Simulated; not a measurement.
A relaxation, step by step

C₂H₁₀N₂OZr, closed shell, PBE0-D4/def2-TZVP. Settings:

```yaml
hamiltonian: {xc: pbe0, dispersion: d4}
relax: {f_tol: 0.005, max_steps: 200}
```

Start, a step off a saddle point along its unstable mode:

| atom | x (Å) | y (Å) | z (Å) |
| --- | --- | --- | --- |
| Zr1 | -0.1092 | -0.3730 | -0.5318 |
| C2 | 0.2583 | 1.4642 | 1.1481 |
| O3 | 0.0375 | -2.2454 | 0.0367 |
| C4 | 0.2998 | -1.5852 | 1.2452 |
| H5 | 0.2321 | 0.3432 | 1.2023 |
| N6 | 1.3775 | 0.0372 | -1.9109 |
| N7 | -2.0650 | -0.0071 | -1.1214 |
| H8 | 0.4977 | 1.6405 | 2.1680 |
| H9 | -0.7488 | 1.8911 | 0.8834 |
| H10 | 1.0287 | 2.0173 | 0.5013 |
| H11 | -0.4578 | -1.7511 | 2.0303 |
| H12 | 1.3164 | -1.7349 | 1.6510 |
| H13 | 1.4275 | 0.7736 | -2.6010 |
| H14 | 2.1688 | -0.5746 | -2.0634 |
| H15 | -2.8463 | -0.6150 | -0.9056 |
| H16 | -2.4170 | 0.7192 | -1.7321 |

| step | energy less the last (meV) | largest force component (eV/Å) |
| --- | --- | --- |
| 1 | 476.8 | 2.332 |
| 2 | 175.8 | 0.449 |
| 3 | 75.4 | 0.624 |
| 4 | 46.4 | 0.452 |
| 5 | 15.1 | 0.456 |
| 6 | 7.1 | 0.257 |
| 7 | 5.2 | 0.195 |
| 8 | 3.2 | 0.020 |
| 9 | 3.0 | 0.013 |
| 10 | 2.8 | 0.033 |
| 11 | 2.7 | 0.064 |
| 12 | 2.3 | 0.085 |
| 13 | 1.9 | 0.108 |
| 14 | 1.4 | 0.100 |
| 15 | 1.1 | 0.121 |
| 16 | 0.5 | 0.073 |
| 17 | 0.1 | 0.030 |
| 18 | 0.1 | 0.007 |
| 19 | 0.0 | 0.004 |
| 20 | 0.0 | 0.006 |
| 21 | 0.0 | 0.003 |

Step 7, positions (Å) and forces (eV/Å):

| atom | x | y | z | Fx | Fy | Fz |
| --- | --- | --- | --- | --- | --- | --- |
| Zr1 | -0.114 | -0.528 | -0.534 | -0.029 | 0.183 | -0.077 |
| C2 | 0.213 | 1.731 | 1.034 | 0.003 | 0.029 | -0.030 |
| O3 | -0.013 | -2.420 | -0.197 | 0.000 | -0.195 | 0.012 |
| C4 | 0.270 | -1.903 | 1.097 | 0.022 | 0.107 | 0.084 |
| H5 | 0.295 | 0.680 | 1.384 | 0.003 | 0.003 | 0.018 |
| N6 | 1.469 | 0.044 | -1.723 | -0.026 | -0.015 | 0.033 |
| N7 | -2.067 | 0.006 | -0.917 | 0.043 | -0.022 | 0.018 |
| H8 | 0.431 | 2.324 | 1.921 | 0.001 | -0.008 | 0.003 |
| H9 | -0.797 | 1.963 | 0.695 | -0.008 | -0.007 | 0.005 |
| H10 | 0.957 | 1.962 | 0.270 | 0.001 | -0.011 | 0.009 |
| H11 | -0.488 | -2.169 | 1.839 | 0.006 | -0.045 | -0.020 |
| H12 | 1.279 | -2.144 | 1.442 | -0.012 | -0.049 | -0.014 |
| H13 | 1.552 | 0.817 | -2.369 | 0.030 | -0.012 | -0.007 |
| H14 | 2.287 | -0.543 | -1.823 | 0.025 | 0.026 | -0.026 |
| H15 | -2.838 | -0.597 | -0.661 | -0.030 | 0.024 | -0.012 |
| H16 | -2.435 | 0.777 | -1.459 | -0.032 | -0.009 | 0.004 |

Last step (21):

```
16
angstrom
Zr -0.0944 -0.5590 -0.5607
C 0.1539 1.7471 1.0314
O 0.0110 -2.4515 -0.2034
C 0.2748 -1.9163 1.0920
H 0.1057 0.7059 1.4055
N 1.5074 0.0477 -1.7098
N -2.0443 -0.0071 -0.9223
H 0.7050 2.2918 1.7970
H -0.8482 2.1545 0.9217
H 0.7258 1.8417 0.1025
H -0.4892 -2.1951 1.8226
H 1.2782 -2.1635 1.4492
H 1.6001 0.8254 -2.3493
H 2.3493 -0.5104 -1.7797
H -2.8238 -0.6049 -0.6779
H -2.4114 0.7936 -1.4186
```

Time: 91 s of wall clock on 2 CPU threads and a share of one NVIDIA H100; the host was shared. Peak host memory: 0.9 GiB.
